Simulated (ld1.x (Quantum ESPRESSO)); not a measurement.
# revPBE ultrasoft dataset for Tm (Z = 69), scalar-relativistic all-electron reference.

thulium, ultrasoft, made with ld1.x (Quantum ESPRESSO) 7.5 (revPBE, scalar-relativistic). Core [Kr] 4d10 4f12, reference 5s2 5p6 5d1 6s2 6p0. Waves: 5s (bound): rcut 2.25, rcutus 2.35 bohr; 6s (bound): rcut 2.25, rcutus 2.35 bohr; 5p (bound): rcut 1.90, rcutus 2.15 bohr; 6p (bound, empty): rcut 1.90, rcutus 2.15 bohr; 5d (bound): rcut 2.15, rcutus 2.45 bohr; 5d channel at 3.95 Ry: rcut 2.15, rcutus 2.45 bohr. Local part: all-electron potential smoothed inside 1.95 bohr (lloc = -1). Core correction: Bessel-smoothed model core inside 2.05 bohr. Augmentation charge: PSQ, radius 1.85 bohr.

All-electron outer shells of the reference configuration (revPBE, scalar-relativistic, ld1.x):

| shell | level (eV) | outermost node (bohr) | outermost maximum (bohr) |
| --- | --- | --- | --- |
| 4d | -179.00 | 0.24 | 0.50 |
| 5s | -57.66 | 0.59 | 1.08 |
| 5p | -30.39 | 0.63 | 1.24 |
| 4f | -9.55 | – | 0.49 |
| 6s | -4.45 | 1.46 | 3.17 |
| 5d | -1.93 | 0.71 | 1.85 |
| 6p | -1.33 | 1.78 | 4.33 |

(1) Is the overlap operator S = 1 + Σ q|β⟩⟨β| positive definite (Bessel basis up to 400 Ry)?

Results:

(1) No: its lowest eigenvalue is -0.124, in the p channel, so the generalised eigenproblem breaks down once the basis is large enough.

Its largest configuration-test error is -41 meV (5s2 5p6 5d1 6s0 6p0). Test run stopped at test 3 of 7 (negative rho).

The ghost test of this file was not conclusive. Its overlap operator is not positive definite in a basis up to 400 Ry (lowest eigenvalue p -0.12), so the file is unfit for use: the generalised eigenproblem breaks down once the basis is large enough, and its test numbers describe a broken file.

The run behind this took 1.3 s of wall time on one thread (processor not recorded).
